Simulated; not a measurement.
Values are calculated unless marked as measured or tabulated.
Problem. The table gives one normalised radial function P(r) = r R(r) of Pa in [Rn] 5f2 6d1 7s2 (r in bohr). Code: a radial shooting solver on a logarithmic mesh with Libxc functionals. Model: scalar-relativistic Kohn-Sham, PBE, spin-unpolarised, spherical densities, point nucleus.

r	P
0.003201	0.0001
0.004409	0.0003
0.006071	0.0007
0.008428	0.0016
0.01161	0.0037
0.01598	0.0080
0.02201	0.0167
0.03031	0.0326
0.04174	0.0584
0.05749	0.0913
0.07917	0.1162
0.109	0.1012
0.1501	0.0176
0.2068	-0.1081
0.2847	-0.1645
0.3921	-0.0488
0.54	0.1699
0.7436	0.2599
1.024	0.0738
1.422	-0.2779
1.958	-0.5347
2.696	-0.5825
3.713	-0.4731
5.113	-0.2998
7.041	-0.1419
9.697	-0.0473
13.35	-0.0097

Which n and l does it have? It may be an empty orbital.

Solution. n = 6, l = 2: the number of nodes gives n - l - 1 = 3, the rise at small r (about r^(l+1), flatter next to the nucleus through relativity) gives l, and the extent must fit the shell. The curve is that of 6d. 6d: eigenvalue -2.366 eV, 3 radial nodes at r = 0.157, 0.422, 1.10 bohr, <r> = 3.34 bohr, 90 % of the charge inside 5.30 bohr.

Time and hardware: the run behind this took 0.22 s of wall time on one thread (processor not recorded).
